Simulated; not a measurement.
All-electron atom: Nd6+ in [Kr] 4d10 4f2 5s2 5p4 (the NIST ground configuration).

Method: scalar-relativistic Kohn-Sham, LB94 model potential, spin-polarised, spherical densities, finite nucleus; open shells are filled with parallel spins first (spin-orbit coupling, left out, can overturn this in heavy ions); Fermi nuclear charge, rms radius 4.9123 fm; computed with a radial shooting solver on a logarithmic mesh with Libxc functionals.

Energy parts (hartree):
| part | energy |
|---|---|
| kinetic | 10262.2110 |
| electron-nucleus | -23221.3244 |
| Hartree | 3563.5181 |
(The LB94 potential has no energy functional, so no total or exchange-correlation energy is given.)

Orbitals (lengths in bohr, moments of r in powers of bohr; r(90%) holds 90 % of the orbital's charge):
orbital  occ.  eigenvalue (hartree)  r(90%)
1s up       1             -1604.760  0.0426
1s down     1             -1604.760  0.0426
2s up       1             -262.9984   0.156
2s down     1             -262.9953   0.156
2p up       3             -235.6871   0.144
2p down     3             -235.6817   0.144
3s up       1             -60.09581   0.390
3s down     1             -60.09565   0.389
3p up       3             -51.45764   0.395
3p down     3             -51.45659   0.394
3d up       5             -39.42664   0.376
3d down     5             -39.42561   0.376
4s up       1             -14.63536   0.868
4s down     1             -14.58320   0.869
4p up       3             -11.80300   0.927
4p down     3             -11.75432   0.929
4d up       5              -7.76261    1.04
4d down     5              -7.71991    1.04
5s up       1              -4.46277    1.92
5s down     1              -4.41769    1.91
5p up       3              -3.65693    2.15
5p down     1              -3.60377    2.14
4f up       2              -3.39800    1.38
4f down     0              -3.36040    1.38

The highest occupied level is 4f up at -92.464 eV. Spin moment in Bohr magnetons: 4. The spin density at the nucleus is -3.456 e/bohr^3 (1s -0.814, 2s 1.085, 3s -0.047, 4s 1.523, 5s -5.203). For comparison, the ionisation energy in NIST's Atomic Spectra Database is 99 eV (theoretical). In exact Kohn-Sham theory the highest level is minus the ionisation energy, but local and semilocal functionals leave it too shallow, through self-interaction and a potential that decays too fast; potentials with the right tail come closer.

The run behind this took 0.55 s of wall time on one thread (processor not recorded).
